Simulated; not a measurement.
Reactions of C$_{3}$H$_{11}$BSi, SMILES `B[SiH](C)CC`.

Calculated with an electronic-structure code (gas phase, PBE0-D4/def2-TZVP geometries, no zero-point term in ΔE). CCSD(T)/CBS is the MP2 limit (def2-TZVPP, def2-QZVPP) plus CCSD(T) − MP2 in def2-TZVPP, frozen cores. This one scheme is used for every species. For Ge, Se outer-core shells are correlated without core-valence functions, which leaves a few kJ/mol of doubt a bond. Scalar relativity is left out up to krypton. One conformer a species, not always the lowest.

```tsv
reaction	CCSD(T)/CBS(def2) (eV)
`B[SiH](C)CC` + `[CH3][Al]([F])[F]` → `B[SiH](C)C` + `C[CH2][Al]([F])[F]`	0.09
`B[SiH](C)CC` + `C=N[SiH](O)F` → `B[SiH](C)N=C` + `CC[SiH](O)F`	0.06
`B[SiH](C)CC` + `[SiH3][SiH2][SiH3]` → `B[SiH2][SiH2][SiH3]` + `CC[SiH2]C`	-0.15
`B[SiH](C)CC` + `C[SiH3]` → `B[SiH](C)[SiH3]` + `CCC`	0.22
`B[SiH](C)CC` + `C=CC(=C)Cl` → `CC[SiH2]C` + `B/C=C(\Cl)C=C`	-0.57
`B[SiH](C)CC` + SiH₄ → `B[SiH](C)[SiH3]` + `CC`	?
`B[SiH](C)CC` + `[NH2][Al]([F])[Cl]` → `C[NH][Al]([F])[Cl]` + `B[SiH](C)C`	0.35
`B[SiH](C)CC` + `[GeH3][SeH]` → `[CH3][GeH2][SeH]` + `B[SiH](C)C`	-0.50
`B[SiH](C)CC` + `N[SiH2][SiH3]` → `BN[SiH2][SiH3]` + `CC[SiH2]C`	?
`B[SiH](C)CC` + `N[SiH2]F` → `BN[SiH2]F` + `CC[SiH2]C`	?
```

Q: Fill in the missing values. (An estimate is asked.)

A: The calculation gave: `B[SiH](C)CC` + SiH₄ → `B[SiH](C)[SiH3]` + `CC`: -0.19 eV; `B[SiH](C)CC` + `N[SiH2][SiH3]` → `BN[SiH2][SiH3]` + `CC[SiH2]C`: -1.75 eV; `B[SiH](C)CC` + `N[SiH2]F` → `BN[SiH2]F` + `CC[SiH2]C`: -1.65 eV.

Largest T1 diagnostic: 0.014, for `B[SiH2][SiH2][SiH3]`.

Wall-clock times of runs on species here (5 to 16 atoms): PBE0-D4/def2-TZVPP single point (25 runs), 0.45 to 7.5 s each; PBE0-D4/def2-TZVP vibrational analysis (20 runs), 9 s to 5.1 min each. They ran on 2 to 4 threads of various AMD EPYC, Arm Neoverse and Intel Xeon processors (where recorded). Some hosts were shared, and the program was a development build.
